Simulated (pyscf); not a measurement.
One four-centre exchange on the singlet surface with elements of a group swapped. ωB97M-D3(BJ)/def2-TZVP, eV, from the separated reactants. Structures and frequencies: ωB97X-D3(BJ)/def2-SVP in PySCF.

```tsv
step	barrier	reaction energy	imaginary mode (i cm⁻¹)
`[SbH3]` + `[Cl][Sb]([Cl])[Cl]` → `[Cl][SbH2]` + `[Cl][SbH][Cl]`	1.27	+0.30	211
`[BiH3]` + `[Cl][Sb]([Cl])[Cl]` -> `[Cl][BiH2]` + `[Cl][SbH][Cl]`	(withheld)	(withheld)	129
```

Q: What belongs in the gaps?

A: 
- `[BiH3]` + `[Cl][Sb]([Cl])[Cl]` -> `[Cl][BiH2]` + `[Cl][SbH][Cl]`, barrier: 0.98
- `[BiH3]` + `[Cl][Sb]([Cl])[Cl]` -> `[Cl][BiH2]` + `[Cl][SbH][Cl]`, reaction energy: +0.17

Row 1: On the product side the descent ends in a bound adduct, 0.42 eV under the separated species and 1.12 eV under the saddle at ωB97X-D3(BJ)/def2-TZVP. Row 2: On the reactant side the descent ends in an adduct with a Bi–Sb, H–Sb contact, 0.55 eV over the separated species and 0.06 eV under the saddle at ωB97X-D3(BJ)/def2-TZVP. A further saddle must lie between this adduct and the separated reactants. It isn't given here and may be higher, so the row's barrier is the height of this one saddle and not necessarily that of the whole route. On the product side the descent ends in a bound adduct, 0.50 eV under the separated species and 0.97 eV under the saddle at ωB97X-D3(BJ)/def2-TZVP. Each row is the saddle that its search found. ωB97X-D3(BJ) puts both saddles a few tenths of an eV lower than the table's ωB97M-D3(BJ), so the barriers depend strongly on the functional. Elements past Kr carry the def2 core potentials, without spin-orbit coupling.
